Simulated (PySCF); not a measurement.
SMILES [N](CC)(CC)[InH2] (C4H12InN), GFN2-xTB optimised geometry.

```
18

In    -1.46     0.00     0.00
H     -2.22    -1.49    -0.40
H     -2.35     1.48     0.00
N      0.59     0.00     0.00
C      1.27     1.19     0.46
C      0.93     1.62     1.89
C      1.22    -1.28     0.21
C      1.29    -1.76     1.66
H      2.35     1.03     0.37
H      0.99     2.01    -0.21
H      1.43     2.56     2.13
H     -0.15     1.77     1.97
H      1.24     0.88     2.62
H      0.64    -2.01    -0.37
H      2.24    -1.25    -0.21
H      0.29    -1.70     2.11
H      1.63    -2.80     1.69
H      1.98    -1.16     2.25
```

Density from CAM-B3LYP/def2-SVP, def2 effective core potentials past Kr run with PySCF at that geometry. The core electrons that the potentials of In replace are not part of the density.

Minimum of the electron density along straight lines between bonded atoms, close to the bond critical point (lines longer than 1.1 times the sum of covalent radii, or with two minima, are not listed):

```csv
bond,length / Å,ρ at the minimum / e bohr⁻³,∇²ρ there / e bohr⁻⁵,position (fraction from the first atom)
In1–H2,1.720,0.102,0.17,0.63
In1–H3,1.724,0.101,0.17,0.63
In1–N4,2.047,0.103,0.46,0.51
N4–C5,1.445,0.275,-0.79,0.60
C5–C6,1.534,0.245,-0.57,0.50
N4–C7,1.441,0.277,-0.80,0.61
C7–C8,1.532,0.246,-0.57,0.50
C5–H9,1.097,0.276,-1.02,0.63
C5–H10,1.100,0.277,-1.02,0.63
C6–H11,1.089,0.276,-1.02,0.63
C6–H12,1.096,0.271,-0.97,0.62
C6–H13,1.087,0.278,-1.03,0.63
C7–H14,1.101,0.276,-1.02,0.63
C7–H15,1.099,0.276,-1.01,0.63
C8–H16,1.096,0.271,-0.97,0.62
C8–H17,1.088,0.276,-1.02,0.63
C8–H18,1.087,0.277,-1.02,0.63
```
